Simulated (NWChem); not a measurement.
Ionisation of C2H7N2

```xyz
11

N      1.9370    -0.0957    -0.4317
C      0.7266    -0.1815     0.3280
C     -0.5828     0.2090    -0.3776
N     -1.7258    -0.0019     0.5066
H      1.6808    -0.3187    -1.4186
H      0.8453     0.4017     1.2733
H      0.6043    -1.2428     0.6813
H     -0.7039    -0.4470    -1.2689
H     -0.4688     1.2523    -0.7735
H     -1.6980     0.6812     1.2759
H     -2.6005     0.1922     0.0035
```
Charge 0, spin multiplicity 2.

All runs are NWChem calculations. The geometry was optimised at UPBE/def2-SVP, a minimum by its harmonic frequencies. It is one conformer; others weren't searched.

Basis set: def2-TZVP. The species with one electron less has spin multiplicity 3 and keeps the geometry of the parent. Δ marks differences of total energies (open shells unrestricted). −ε marks an orbital energy of the parent. That orbital need not have the symmetry of the hole or added electron in the Δ rows.

B3LYP has NWChem's definition, with VWN1-RPA local correlation. The structure started from a generated list of species. No SCF solution was tested for a lower state. Open-shell Hartree-Fock references start from PBE0 orbitals.

**Question.** One of these methods gave a first vertical ionisation energy of 8.64 eV. Which?
A) ΔPBE
B) ΔB3LYP
C) −ε(beta HOMO) of HF
D) −ε(beta HOMO) of CAM-B3LYP

**Answer.** D, −ε(beta HOMO) of CAM-B3LYP. The others give 10.86 (−ε(beta HOMO) of HF), 9.40 (ΔB3LYP), 8.95 (ΔPBE).
